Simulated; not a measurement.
The hassium ion Hs15+, 93 electrons, occupied as [Xe] 4f14 5d10 5f7 6s1.5 6p6 7p0.5 (fractional occupations, a model configuration).

All-electron calculation, Dirac Kohn-Sham, XLYP, spin-unpolarised, spherical densities, point nucleus; open shells are shared between the two j in proportion to 2j + 1. Program: a radial shooting solver on a logarithmic mesh with Libxc functionals.

Energy parts (hartree):
total: -42890.1676
kinetic: 59954.9647
electron-nucleus: -116550.3662
Hartree: 14349.6704
exchange-correlation: -644.4365

Orbitals (lengths in bohr, moments of r in powers of bohr):
\begin{tabular}{lrrrr}
orbital & occ. & eigenvalue (hartree) & <r^4> & small-component weight \\ \hline
1s1/2 & 2 & -6425.318 & 7.713e-08 & 1.90e-01 \\
2s1/2 & 2 & -1292.219 & 9.519e-06 & 4.63e-02 \\
2p1/2 & 2 & -1250.711 & 5.138e-06 & 4.65e-02 \\
2p3/2 & 4 & -924.8017 & 0.00001386 & 3.59e-02 \\
3s1/2 & 2 & -351.1419 & 0.0003420 & 1.62e-02 \\
3p1/2 & 2 & -332.7018 & 0.0002815 & 1.61e-02 \\
3p3/2 & 4 & -254.5043 & 0.0005759 & 1.30e-02 \\
3d3/2 & 4 & -228.0622 & 0.0003494 & 1.29e-02 \\
3d5/2 & 6 & -214.1660 & 0.0004206 & 1.22e-02 \\
4s1/2 & 2 & -106.5184 & 0.006476 & 6.24e-03 \\
4p1/2 & 2 & -97.93075 & 0.006353 & 6.13e-03 \\
4p3/2 & 4 & -75.93137 & 0.01179 & 4.93e-03 \\
4d3/2 & 4 & -63.22827 & 0.01132 & 4.70e-03 \\
4d5/2 & 6 & -59.55484 & 0.01318 & 4.45e-03 \\
4f5/2 & 6 & -42.87387 & 0.01109 & 4.10e-03 \\
4f7/2 & 8 & -41.80685 & 0.01190 & 3.99e-03 \\
5s1/2 & 2 & -35.03354 & 0.09405 & 2.34e-03 \\
5p1/2 & 2 & -31.32288 & 0.1043 & 2.23e-03 \\
5p3/2 & 4 & -25.03977 & 0.1871 & 1.77e-03 \\
5d3/2 & 4 & -19.75475 & 0.2427 & 1.56e-03 \\
5d5/2 & 6 & -18.81046 & 0.2801 & 1.47e-03 \\
5f5/2 & 3 & -12.50985 & 0.4873 & 1.12e-03 \\
5f7/2 & 4 & -12.29676 & 0.5190 & 1.09e-03 \\
6s1/2 & 1.5 & -13.90974 & 1.233 & 8.21e-04 \\
6p1/2 & 2 & -12.46594 & 1.507 & 7.52e-04 \\
6p3/2 & 4 & -10.71306 & 2.536 & 6.07e-04 \\
6d3/2 & 0 & -8.73649 & 3.905 & 5.05e-04 \\
6d5/2 & 0 & -8.48516 & 4.376 & 4.83e-04 \\
6f5/2 & 0 & -6.28910 & 9.261 & 3.59e-04 \\
6f7/2 & 0 & -6.23325 & 9.648 & 3.54e-04 \\
7s1/2 & 0 & -7.38368 & 11.18 & 3.53e-04 \\
7p1/2 & 0.166667 & -6.76767 & 13.89 & 3.26e-04 \\
7p3/2 & 0.333333 & -6.09367 & 20.85 & 2.82e-04 \\
\end{tabular}

The highest occupied level is 7p3/2 at -165.82 eV. The configuration is held as typed, so some empty levels lie below it. The density falls to 0.001 e/bohr^3 at r = 2.73 bohr. Summed over all electrons, <r^2> = 24.73 bohr^2, which gives a Langevin (diamagnetic) susceptibility term of -19.6 x 10^-6 cm^3/mol.

The run behind this took 0.32 s (wall time) on one thread (processor not recorded).
